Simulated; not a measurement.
Cf2+, 96 electrons, occupied as [Rn] 5f(5/2: 5, 7/2: 4) 7s1 (not the ground configuration).

All-electron calculation, Dirac Kohn-Sham, relativistic LDA (MacDonald-Vosko exchange, VWN5 correlation), spin-unpolarised, spherical densities, finite nucleus; Fermi nuclear charge, rms radius 5.84 fm (estimated from 0.836 A^(1/3) + 0.57 fm). Program: a radial shooting solver on a logarithmic mesh with Libxc functionals.

Energy parts (eV):
| part | energy |
|---|---|
| total | -897237.30 |
| kinetic | 1132799.45 |
| electron-nucleus | -2348357.77 |
| Hartree | 330173.88 |
| exchange-correlation | -11852.85 |

Orbitals (lengths in bohr, moments of r in powers of bohr; r(max) is where P^2 peaks; r(90%) holds 90 % of the orbital's charge):
orbital  occ.  eigenvalue (eV)   <1/r>    r(max)  r(90%)
1s1/2       2        -134023.3   136.9  0.007262  0.0233
2s1/2       2        -25688.82   35.14   0.04422  0.0818
2p1/2       2        -24865.89   35.14   0.03095  0.0704
2p3/2       4        -19689.09   24.45   0.04064  0.0850
3s1/2       2        -6634.267   12.70    0.1252   0.199
3p1/2       2        -6250.756   12.63    0.1153   0.190
3p3/2       4        -5036.474   9.779    0.1344   0.218
3d3/2       4        -4430.134   9.692    0.1027   0.194
3d5/2       6        -4191.492   9.155    0.1076   0.201
4s1/2       2        -1765.152   5.460    0.2774   0.415
4p1/2       2        -1587.174   5.356    0.2725   0.416
4p3/2       4        -1260.060   4.374    0.3089   0.469
4d3/2       4        -977.2517   4.206    0.2954   0.472
4d5/2       6        -918.1466   4.016    0.3056   0.487
4f5/2       6        -543.5786   3.776    0.2555   0.482
4f7/2       8        -527.3020   3.705    0.2599   0.490
5s1/2       2        -418.1727   2.476    0.5661   0.834
5p1/2       2        -345.2351   2.366    0.5782   0.867
5p3/2       4        -261.4257   1.990    0.6514   0.981
5d3/2       4        -154.1675   1.774    0.6917    1.10
5d5/2       6        -141.6046   1.698    0.7150    1.14
5f5/2       5         -25.2063   1.191    0.8583    1.78
5f7/2       4         -23.4737   1.157    0.8758    1.84
6s1/2       2         -75.2666   1.039     1.188    1.84
6p1/2       2         -53.3692  0.9257     1.284    2.07
6p3/2       4         -39.7637  0.7661     1.489    2.44
7s1/2       1         -17.3854  0.3980     2.869    4.51

The highest occupied level is 7s1/2 at -17.385 eV. The electron density at the nucleus is 1.008e+07 e/bohr^3. Summed over all electrons, <r^2> = 61.12 bohr^2, which gives a Langevin (diamagnetic) susceptibility term of -48.4 x 10^-6 cm^3/mol. The density falls to 0.001 e/bohr^3 at r = 4.18 bohr.

Timing: the run behind this needed 0.49 s on one thread (processor not recorded).
